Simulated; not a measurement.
All-electron atom: No3+ in [Hg] 5f13 6p5 6d1 (not the ground configuration). Method: scalar-relativistic Kohn-Sham, BP86, spin-polarised, spherical densities, finite nucleus; open shells are filled with parallel spins first (spin-orbit coupling, left out, can overturn this in heavy ions); Fermi nuclear charge, rms radius 5.9 fm (estimated from 0.836 A^(1/3) + 0.57 fm); computed with a radial shooting solver on a logarithmic mesh with Libxc functionals.

Unscreened Slater integrals over Kohn-Sham orbitals (hartree). They are taken over the spin-up orbitals. Empty in this configuration: 7s.

integral,value
"F0(6d,6d)",0.41297
"F2(6d,6d)",0.22277
"F4(6d,6d)",0.14927
"F0(6d,5f)",0.50951
"F2(6d,5f)",0.15895
"F4(6d,5f)",0.082029
"G1(6d,5f)",0.078164
"G3(6d,5f)",0.061518
"G5(6d,5f)",0.047151
"F0(6d,6p)",0.47693
"F2(6d,6p)",0.22999
"G1(6d,6p)",0.25254
"G3(6d,6p)",0.15880
"F0(6d,6s)",0.49966
"G2(6d,6s)",0.11755
"F0(6d,7s)",0.35592
"G2(6d,7s)",0.13522
"F0(5f,5f)",0.91048
"F2(5f,5f)",0.45232
"F4(5f,5f)",0.29589
"F6(5f,5f)",0.21753
"F0(5f,6p)",0.69189
"F2(5f,6p)",0.29520
"G2(5f,6p)",0.18035
"G4(5f,6p)",0.13499
"F0(5f,6s)",0.81037
"G3(5f,6s)",0.24279
"F0(5f,7s)",0.40771
"G3(5f,7s)",0.025107
"F0(6p,6p)",0.60306
"F2(6p,6p)",0.33079
"F0(6p,6s)",0.66290
"G1(6p,6s)",0.40192
"F0(6p,7s)",0.38805
"G1(6p,7s)",0.048398
"F0(6s,6s)",0.75553
"F0(6s,7s)",0.40018
"G0(6s,7s)",0.019273
"F0(7s,7s)",0.32428

Derived for the open shells (J is the average intra-shell exchange parameter used in DFT+U). 5f: F4/F2 = 0.654, F6/F2 = 0.481, J = (286 F2 + 195 F4 + 250 F6)/6435 = 0.03752 hartree. 6p: J = F2/5 = 0.06616 hartree. 6d: Racah B = F2/49 - 5 F4/441 = 0.002854 hartree, C = 35 F4/441 = 0.01185 hartree, C/B = 4.15, F4/F2 = 0.670, J = (F2 + F4)/14 = 0.02657 hartree.

Time and hardware: the calculation behind this took 0.49 s of wall time on one thread (processor not recorded).
